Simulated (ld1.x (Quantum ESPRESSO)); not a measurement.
Configuration tests for Fr (ultrasoft)

```
Element                 : francium (Fr)
Generator               : ld1.x (Quantum ESPRESSO) 7.5
Type                    : ultrasoft
Functional              : LDA (PZ)
Relativity              : fully relativistic
Frozen core             : [Xe] 4f14 5d10
Valence charge          : 9
Reference configuration : 6s2 6p6 6d0 7s0 7p0 (charge +1)
Partial waves           : 6s (bound): rcut 2.20, rcutus 2.80 bohr; 7s (bound, empty): rcut 2.20, rcutus 2.80 bohr; 6p (bound): rcut 2.85, rcutus 3.50 bohr; 7p (bound, empty): rcut 2.85, rcutus 3.50 bohr; 6d (bound, empty): rcut 4.00, rcutus 4.75 bohr; 6d channel at 3.95 Ry: rcut 4.00, rcutus 4.75 bohr
Local potential         : all-electron potential smoothed inside 3.15 bohr (lloc = -1)
Core correction         : Bessel-smoothed model core inside 2.80 bohr
Augmentation charge     : built from norm-conserving waves at rcut, not smoothed further
```

Open shells are filled in proportion to 2j + 1 (rel_dist='average').

Energies are relative to the spin-unpolarised reference configuration 6s2 6p6 6d0 7s0 7p0; without spin polarisation the order of configurations can differ from experiment. Not all tests gave a result: test run stopped at test 4 of 7 (negative rho).

Its overlap operator is not positive definite in a basis up to 400 Ry (lowest eigenvalue p1/2 -12.26, p3/2 -0.04), so the file is unfit for use: the generalised eigenproblem breaks down once the basis is large enough, and its test numbers describe a broken file.

```tsv
valence configuration	charge	ΔE all-electron (eV)	error AE − PS (meV)
6s2 6p6 6d0 7s1 7p0	0	-4.193	-472
6s2 6p6 6d0 7s0.5 7p0	+0.5	-2.566	-311
6s2 6p6 6d0 7s0 7p1	0	-2.486	-173
```

A Bessel basis up to 400 Ry misses an occupied level by 0.64 Ry, so cutoffs and ghosts were not judged.

The run behind this took 6.3 s of wall time on one thread (processor not recorded).
